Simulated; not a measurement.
Isolated molecules relaxed with PBE0-D4/def2-TZVP; ΔE leaves out vibrations. CBS: MP2 limit from def2 TZ/QZ plus the TZ coupled-cluster correction, frozen cores. Functionals use def2-TZVPP. For Ge outer-core shells are correlated without core-valence functions, which leaves a few kJ/mol of doubt a bond. Scalar relativity is left out up to krypton. One conformer a species, not always the lowest.

Reaction (redistribution): `C#C[O][GeH2][SiH3]` + `CB(N)C[SiH3]` → `NB([SiH3])C[SiH3]` + `C#C[O][GeH2][CH3]`

```
             level  ΔE (eV)
            r2SCAN     0.39
CCSD(T)/def2-TZVPP     0.32
```

(1) What does CCSD(T)/CBS give? (An estimate is asked.)

Largest T1 diagnostic among the species: 0.013.

Results:

(1) Computed: +0.35 eV. The listed levels differ from it by 0.04, -0.03 eV.

In def2-TZVPP, CCSD(T) changes the Hartree–Fock value by −0.04 eV (the triples alone add −0.01 eV) and MP2 changes it by −0.04 eV.

CCSD(T)/CBS has its own doubt, a few kJ/mol and more with outer-core shells, so smaller differences from it don't rank the levels.

Wall-clock times of runs on species here (11 to 15 atoms): PBE0-D4/def2-TZVPP single point (4 runs), 1.8 to 4.6 s each; CCSD(T)/def2-TZVPP single point (4 runs), 4 to 6.9 min each. They ran on 4 threads of various AMD EPYC, Arm Neoverse and Intel Xeon processors. The hosts were shared, so the times are rough. The program was a development build.
